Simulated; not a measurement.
Geometry optimisation, DFT PBE, scalar-relativistic, plane waves, PAW.

Input:

```yaml
crystal:
  lattice:
    - [7.53, 0.0, 0.0]
    - [-3.765, 6.521171, 0.0]
    - [0.0, 0.0, 12.0]
  atoms:
    - { symbol: B, position: [0.0, 0.0, 0.0833333] }
    - { symbol: "N", position: [0.2222222, 0.1111111, 0.0833333] }
    - { symbol: B, position: [0.0, 0.3333333, 0.0833333] }
    - { symbol: "N", position: [0.2222222, 0.4444444, 0.0833333] }
    - { symbol: B, position: [0.0, 0.6666667, 0.0833333] }
    - { symbol: "N", position: [0.2222222, 0.7777778, 0.0833333] }
    - { symbol: B, position: [0.3333333, 0.0, 0.0833333] }
    - { symbol: "N", position: [0.5555556, 0.1111111, 0.0833333] }
    - { symbol: B, position: [0.3333333, 0.3333333, 0.0833333] }
    - { symbol: "N", position: [0.5555556, 0.4444444, 0.0833333] }
    - { symbol: B, position: [0.3333333, 0.6666667, 0.0833333] }
    - { symbol: "N", position: [0.5555556, 0.7777778, 0.0833333] }
    - { symbol: B, position: [0.6666667, 0.0, 0.0833333] }
    - { symbol: "N", position: [0.8888889, 0.1111111, 0.0833333] }
    - { symbol: B, position: [0.6666667, 0.3333333, 0.0833333] }
    - { symbol: "N", position: [0.8888889, 0.4444444, 0.0833333] }
    - { symbol: B, position: [0.6666667, 0.6666667, 0.0833333] }
    - { symbol: "N", position: [0.8888889, 0.7777778, 0.0833333] }
    - { symbol: Br, position: [0.0436961, 0.3985268, 0.2525], spin: 1.0 }
magnetization:
  spin_polarized: true
basis:
  ecutwfc: 420.0
kpoints:
  mp_grid: { grid: [2, 2, 1] }
hamiltonian:
  xc: pbe
scf:
  occupations: { method: gaussian, width: 0.02 }
  lower_state_search: "off"
relax:
  f_tol: 0.03
  max_steps: 60
  adjacent_minimum: "off"
output:
  write_density: true
  write_potential: true
  elf: true
  volumetric_format: npy
```

Run as:

```bash
$ dft run input.yaml --threads 2 --pin off --max-ram 5120MiB --backend cpu --events-out ev --progress --plain --runs-dir out
```

Where does it end, and by what steps?

It converged. Limits of this set-up: slab without dipole correction. After 10 steps the energy has fallen by 1.891 eV; Br19 moved furthest, 1.38 Å. Parted: B3–Br19.

```json
{"step": "0", "energy less start (eV)": "0.0000", "largest force component (eV/Å)": "5.995", "accepted": "yes"}
{"step": "1", "energy less start (eV)": "-1.0868", "largest force component (eV/Å)": "2.713", "accepted": "yes"}
{"step": "2", "energy less start (eV)": "-1.4722", "largest force component (eV/Å)": "1.065", "accepted": "yes"}
{"step": "3", "energy less start (eV)": "-1.6453", "largest force component (eV/Å)": "0.818", "accepted": "yes"}
{"step": "4", "energy less start (eV)": "-1.7704", "largest force component (eV/Å)": "0.504", "accepted": "yes"}
{"step": "5", "energy less start (eV)": "-1.8337", "largest force component (eV/Å)": "0.139", "accepted": "yes"}
{"step": "6", "energy less start (eV)": "-1.8623", "largest force component (eV/Å)": "0.096", "accepted": "yes"}
{"step": "7", "energy less start (eV)": "-1.8813", "largest force component (eV/Å)": "0.057", "accepted": "yes"}
{"step": "8", "energy less start (eV)": "-1.8905", "largest force component (eV/Å)": "0.056", "accepted": "yes"}
{"step": "9", "energy less start (eV)": "-1.8914", "largest force component (eV/Å)": "0.040", "accepted": "yes"}
{"step": "10", "energy less start (eV)": "-1.8915", "largest force component (eV/Å)": "0.006", "accepted": "yes"}
```

```xyz
19
Lattice="7.5300 0.0000 0.0000 -3.7650 6.5212 0.0000 0.0000 0.0000 12.0000" Properties=species:S:1:pos:R:3
B -0.062 -0.016 0.951
N 1.194 0.708 0.945
B -1.331 2.150 0.985
N -0.062 2.883 1.024
B -2.572 4.332 0.951
N -1.317 5.057 0.945
B 2.449 -0.015 0.944
N 3.703 0.709 0.944
B 1.208 2.150 0.985
N 2.449 2.882 0.945
B -0.062 4.348 0.985
N 1.193 5.057 0.945
B 4.958 -0.015 0.944
N 6.212 0.708 0.946
B 3.703 2.157 0.944
N 4.957 2.882 0.946
B 2.448 4.332 0.951
N 3.703 5.056 0.946
Br -0.061 2.883 3.803
```

Whether the end is a true minimum wasn't checked by a vibrational analysis.

Run time: 2.1 min on 2 CPU threads of a shared host.
